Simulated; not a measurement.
All-electron atom: Hs+ in [Rn] 5f14 6d5 7s2 (the NIST ground configuration). Method: non-relativistic Kohn-Sham, r2SCAN, spin-polarised, spherical densities, point nucleus; open shells are filled with parallel spins first (spin-orbit coupling, left out, can overturn this in heavy ions); meta-GGA in the generalised Kohn-Sham scheme; relativity is left out, which matters for an element this heavy; computed with a radial shooting solver on a logarithmic mesh with Libxc functionals.

Radial electron density D(r) = 4 pi r^2 rho(r):

```
   r/bohr * D(r) (the largest magnitude, 209, reaches the edge; | marks zero)
0.0008829 | *
 0.001036 |  *
 0.001216 |  *
 0.001427 |    *
 0.001674 |     *
 0.001965 |       *
 0.002306 |         *
 0.002684 |           *
  0.00315 |              *
 0.003697 |                  *
 0.004338 |                     *
 0.005091 |                         *
 0.005974 |                             *
 0.007011 |                                *
 0.008228 |                                   *
 0.009655 |                                    *
  0.01133 |                                    *
   0.0133 |                                   *
   0.0156 |                                  *
  0.01831 |                                  *
  0.02149 |                                   *
  0.02522 |                                       *
  0.02959 |                                             *
  0.03473 |                                                  *
  0.04075 |                                                     *
  0.04782 |                                                     *
  0.05612 |                                                  *
  0.06586 |                                               *
  0.07667 |                                                *
  0.08997 |                                                   *
   0.1056 |                                                      *
   0.1239 |                                                   *
   0.1454 |                                            *
   0.1706 |                                       *
   0.2002 |                                        *
    0.235 |                                          *
   0.2757 |                                       *
   0.3236 |                            *
   0.3797 |                  *
   0.4456 |               *
   0.5229 |                 *
   0.6137 |                 *
   0.7202 |             *
   0.8451 |        *
   0.9918 |     *
    1.164 |    *
    1.366 |   *
    1.603 |  *
    1.881 | *
     2.19 |*
     2.57 |*
    3.015 *
    3.539 *
    4.153 *
    4.873 *
    5.719 *
    6.711 *
    7.875 *
    9.242 *
```

D(r) has 5 maxima, at r = 0.0105, 0.0431, 0.106, 0.237, 0.562 bohr, and minima at 0.0176, 0.0691, 0.179, 0.435 bohr, inside which lie 1.89, 11.35, 31.57, 61.81 electrons.

Time and hardware: the run behind this needed 0.34 s of wall time on one thread of AMD EPYC 7R43. The host was shared, so the time is rough.
